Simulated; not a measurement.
Gas-phase electronic energies from the program, PBE0-D4/def2-TZVP geometries. CBS: MP2 limit from def2 TZ/QZ plus the TZ coupled-cluster correction, frozen cores. This one scheme is used for every species. DFT in def2-TZVPP. B3LYP here is the variant with VWN-RPA as its local correlation; programs differ in this. One conformer a species, not always the lowest.

Consider the substitution at a C–Si bond: `O=C[SiH2][SiH2]F` + CH₃SH → `CSC=O` + `F[SiH2][SiH3]`.

**Question.** Is it downhill or uphill in electronic energy at CCSD(T)/CBS, and by how much? (Best estimate.)

**Answer.** Computed: Downhill: ΔE = -0.46 eV.

**Question.** What do these levels give: B3LYP-D4, PBE0, HF/def2-TZVPP, CCSD/def2-TZVPP, HF/def2-QZVPP, MP2/def2-QZVPP? (Estimate.)

**Answer.** The calculation gave: B3LYP-D4 -0.53, PBE0 -0.57, HF/def2-TZVPP -0.37, CCSD/def2-TZVPP -0.41, HF/def2-QZVPP -0.36, MP2/def2-QZVPP -0.53 eV.

Largest T1 diagnostic among the species: 0.016.

From PBE to PBE0 (25 % exact exchange), in def2-TZVPP and without D4, ΔE moves by +0.07 eV. In def2-TZVPP, CCSD(T) changes the Hartree–Fock value by −0.09 eV (the triples alone add −0.05 eV) and MP2 changes it by −0.16 eV.

Wall-clock times of runs on species here (6 to 10 atoms): PBE0-D4/def2-TZVPP single point (4 runs), 0.35 to 2.8 s each; PBE0-D4/def2-TZVP vibrational analysis (3 runs), 7.5 to 93 s each. They ran on 2 to 4 threads of Arm Neoverse V1 or Intel Xeon 6975P-C (where recorded). Some hosts were shared, and the program was a development build.
